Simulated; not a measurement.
Rn, 86 electrons, occupied as [Rn].

Method: Dirac Kohn-Sham, BLYP, spin-unpolarised, spherical densities, point nucleus; computed with a radial shooting solver on a logarithmic mesh with Libxc functionals.

Energy parts (eV):
total: -642801.27
kinetic: 763120.27
electron-nucleus: -1639111.88
Hartree: 244770.93
exchange-correlation: -11580.59

Orbitals (lengths in bohr, moments of r in powers of bohr):
| orbital | occ. | eigenvalue (eV) | <r^4> | small-component weight |
|---|---|---|---|---|
| 1s1/2 | 2 | -98463.87 | 2.778e-07 | 1.09e-01 |
| 2s1/2 | 2 | -17911.57 | 0.00003898 | 2.54e-02 |
| 2p1/2 | 2 | -17229.17 | 0.00002274 | 2.55e-02 |
| 2p3/2 | 4 | -14476.72 | 0.00003891 | 2.21e-02 |
| 3s1/2 | 2 | -4391.405 | 0.001397 | 8.61e-03 |
| 3p1/2 | 2 | -4082.830 | 0.001201 | 8.56e-03 |
| 3p3/2 | 4 | -3460.286 | 0.001780 | 7.57e-03 |
| 3d3/2 | 4 | -2961.159 | 0.001149 | 7.46e-03 |
| 3d5/2 | 6 | -2830.881 | 0.001290 | 7.20e-03 |
| 4s1/2 | 2 | -1046.177 | 0.02964 | 3.03e-03 |
| 4p1/2 | 2 | -910.3708 | 0.03081 | 2.93e-03 |
| 4p3/2 | 4 | -753.8593 | 0.04455 | 2.55e-03 |
| 4d3/2 | 4 | -534.6300 | 0.04930 | 2.34e-03 |
| 4d5/2 | 6 | -505.4907 | 0.05484 | 2.25e-03 |
| 4f5/2 | 6 | -219.2923 | 0.07018 | 1.90e-03 |
| 4f7/2 | 8 | -212.2513 | 0.07414 | 1.86e-03 |
| 5s1/2 | 2 | -200.5431 | 0.6229 | 8.85e-04 |
| 5p1/2 | 2 | -151.3695 | 0.7966 | 7.95e-04 |
| 5p3/2 | 4 | -118.6041 | 1.188 | 6.70e-04 |
| 5d3/2 | 4 | -48.3536 | 2.624 | 4.81e-04 |
| 5d5/2 | 6 | -43.9343 | 3.010 | 4.54e-04 |
| 6s1/2 | 2 | -21.5846 | 23.22 | 1.69e-04 |
| 6p1/2 | 2 | -10.1847 | 53.71 | 1.15e-04 |
| 6p3/2 | 4 | -6.6207 | 104.8 | 8.36e-05 |

The highest occupied level is 6p3/2 at -6.621 eV. The density falls to 0.001 e/bohr^3 at r = 4.61 bohr.

Timing: the run behind this took 0.18 s on one thread (processor not recorded).
